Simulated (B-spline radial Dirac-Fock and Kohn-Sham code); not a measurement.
## Am⁷⁺: eigenvalues, ΔSCF and the reference

System: americium as Am⁷⁺ in the configuration [Xe] 4f14 5d10 5f3 6s2 6p5.

The density-functional columns are spherical, spin-unpolarised Dirac-Kohn-Sham results without Breit or QED terms: −ε is minus the orbital energy of the initial state and ΔSCF the difference of two total energies. The reference in the last column comes from Dirac-Fock energy differences between relaxed states, corrected for Breit and QED terms. All numbers are from a radial B-spline solver, in eV; a selection of levels is shown. The Kohn-Sham columns are given as differences from the reference. For the 1s level of heavy atoms much of the gap between ΔSCF and the reference is the Breit and QED part, -824.6 eV here; for other levels the error of the functional can be larger.

| level | PBE −ε − DF | PBE ΔSCF − DF | LDA −ε − DF | LDA ΔSCF − DF | Dirac-Fock |
| --- | --- | --- | --- | --- | --- |
| K | +98.0 | +917.4 | +7.6 | +823.7 | 125078.9 |
| L1 | -174.4 | -14.1 | -189.4 | -28.7 | 23923.6 |
| L2 | -102.3 | +108.4 | -110.0 | +100.9 | 23060.7 |
| L3 | -155.8 | +4.7 | -158.8 | +1.9 | 18620.3 |
| M1 | -119.8 | -68.7 | -123.7 | -72.5 | 6251.9 |
| M2 | -95.8 | -40.3 | -97.5 | -41.9 | 5861.1 |
| M3 | -99.5 | -52.2 | -100.0 | -52.6 | 4820.6 |
| M4 | -74.9 | -18.1 | -74.7 | -17.8 | 4210.7 |
| M5 | -78.3 | -24.2 | -78.0 | -23.8 | 4006.1 |
| N1 | -73.7 | -49.1 | -75.6 | -51.0 | 1739.0 |
| N2 | -63.4 | -38.7 | -64.3 | -39.6 | 1560.4 |
| N3 | -62.0 | -39.5 | -62.8 | -40.3 | 1282.2 |
| N4 | -47.4 | -24.7 | -47.5 | -24.8 | 998.8 |
| N5 | -47.2 | -25.1 | -47.3 | -25.1 | 948.2 |
| N6 | -26.0 | -2.9 | -25.5 | -2.4 | 573.3 |
| N7 | -26.4 | -3.6 | -25.9 | -3.1 | 560.3 |
| O1 | -31.1 | -17.3 | -30.8 | -17.0 | 481.6 |
| O2 | -24.9 | -11.5 | -24.5 | -11.0 | 408.1 |
| O4 | -13.4 | -1.7 | -13.2 | -1.6 | 228.0 |
| O5 | -13.4 | -2.0 | -13.3 | -1.9 | 217.5 |
| O6,7 | -7.1 | +2.4 | -6.8 | +2.7 | 100.9 |
| P1 | -9.6 | -1.4 | -9.2 | -1.0 | 148.2 |
| P2,3 | -5.9 | +1.3 | -5.6 | +1.7 | 112.6 |

Values without a named source are computed, but for edge energies of neutral atoms, which are taken from tables.
